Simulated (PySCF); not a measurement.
Predicted microwave data (PBE0-D3(BJ)/def2-SVP geometry optimisation, gas phase (PySCF)) for one isomer of C4H5F3:

```
Rotational constants : A = 5550, B = 1220, C = 1178 MHz
Dipole components    : |μa| = 0.62 D, |μb| = 0.42 D, |μc| = 2.64 D
Inertial defect      : -76.19 u·Å²
κ                    : -0.98
```

Task: Which structure is it? (One computed conformer of each.)
A. `[CH2:1]=[CH:2][CH2:3][C:4]([F:5])([F:6])[F:7]` with C1–C2–C3–C4 124°
B. `FC(C1CC1)(F)F`
C. `[F:1]/[CH:2]=[CH:3]/[CH2:4][CH:5]([F:6])[F:7]` with C2–C3–C4–C5 -120°, C3–C4–C5–F6 -60°

Result: C. It is F/C=C/CC(F)F, a near-prolate asymmetric top, point group C1. The candidates at the same level (rigid rotor, commonest isotopes):

```
       SMILES  A (MHz)  B (MHz)  C (MHz)  μa (D)  μb (D)  μc (D)  Δ (u·Å²)  point group                        rotor
 F/C=C/CC(F)F     5550     1220     1178    0.62    0.42    2.64    -76.19           C1  near-prolate asymmetric top
FC(F)(F)C1CC1     4466     2155     2029    2.21    0.00    0.70    -98.63           Cs               asymmetric top
 C=CCC(F)(F)F     5005     1656     1634    1.75    0.17    1.08    -96.74           C1  near-prolate asymmetric top
```

`C=CCC(F)(F)F` has C 39 % too high; `FC(F)(F)C1CC1` has B 77 % too high. No structure here is proved a minimum.

Cost: 3 timed runs behind this (PBE0-D3(BJ)/def2-SVP geometry optimisation; inputs of 12 atoms) took 35 to 66 s of wall time each, on one thread of Arm Neoverse V2 (where recorded). Some hosts were shared with other jobs, which can slow a run.
